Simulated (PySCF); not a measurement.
Record of a relaxation.

PF2I.
Numbering: `[F:1][P:2]([F:3])[I:4]`

Computed by this run: PySCF 2.14.0, PBE0-D3(BJ)/def2-SVP geometry optimisation, gas phase, def2 core potentials past Kr; density fitting, grid level 1; the optimiser is geomeTRIC in internal coordinates, started from a GFN2-xTB structure. The frame can shift and turn from step to step; on so coarse a grid that alone can change the energy by a few meV, and forces under 0.02 eV/Å are noise.

Step 0: E = -22809.5593 eV, largest atomic force 0.757 eV/Å
```
atom  x, y, z in Å  |  force x, y, z in eV/Å
F1     -0.878    1.163   -0.250    0.089   0.305   0.282
P2     -0.245    0.012    0.671   -0.578  -0.010  -0.488
F3     -0.880   -1.167   -0.214    0.099  -0.291   0.285
I4      2.014   -0.003   -0.229    0.391  -0.004  -0.079
```

Step 1: E = -22809.5888 eV, largest atomic force 0.257 eV/Å
```
atom  x, y, z in Å  |  force x, y, z in eV/Å
F1     -0.787    1.393    0.083    0.068  -0.183   0.021
P2     -0.190    0.018    0.661   -0.133   0.183   0.123
F3     -0.970   -0.982   -0.312    0.011   0.001  -0.077
I4      2.019    0.038   -0.423    0.054   0.000  -0.068
```

Step 2: E = -22809.5907 eV, largest atomic force 0.104 eV/Å
```
atom  x, y, z in Å  |  force x, y, z in eV/Å
F1     -0.789    1.385    0.080    0.026  -0.041   0.047
P2     -0.194    0.019    0.671   -0.038   0.083  -0.050
F3     -0.962   -0.978   -0.316   -0.002  -0.041   0.000
I4      2.017    0.041   -0.425    0.013  -0.002   0.003
```

Step 3: E = -22809.5910 eV, largest atomic force 0.024 eV/Å
```
atom  x, y, z in Å  |  force x, y, z in eV/Å
F1     -0.791    1.386    0.081    0.004  -0.018   0.008
P2     -0.195    0.021    0.669   -0.002   0.021  -0.012
F3     -0.960   -0.982   -0.316    0.000  -0.004   0.000
I4      2.019    0.043   -0.424   -0.003   0.002   0.004
```

**Question.** Summarise the path.

**Answer.** The energy falls by 0.73 kcal/mol from step 0 to step 3; nine tenths of that is first reached at step 1. It falls at every step. The largest force goes from 0.757 to 0.024 eV/Å. Among the bonds P2–I4 changes most, from 2.432 to 2.470 Å; the atoms move by 0.036 Å rms after alignment.

**Question.** Follow the energy, the force and the coordinates that change most from start to end.

**Answer.** 
| step | E above end (kcal/mol) | largest force (eV/Å) | P2–I4 (Å) | P2–F3 (Å) | F1–P2 (Å) |
| --- | --- | --- | --- | --- | --- |
| 0 | 0.73 | 0.757 | 2.432 | 1.605 | 1.605 |
| 1 | 0.05 | 0.257 | 2.461 | 1.599 | 1.607 |
| 2 | 0.01 | 0.104 | 2.468 | 1.600 | 1.603 |
| 3 | 0.00 | 0.024 | 2.470 | 1.600 | 1.601 |

The cost below is that of the whole optimisation. Time: 11 s; peak memory 0.33 GiB. Hardware: one thread of an Intel Xeon Platinum 8375C at 2.90 GHz (shared host).
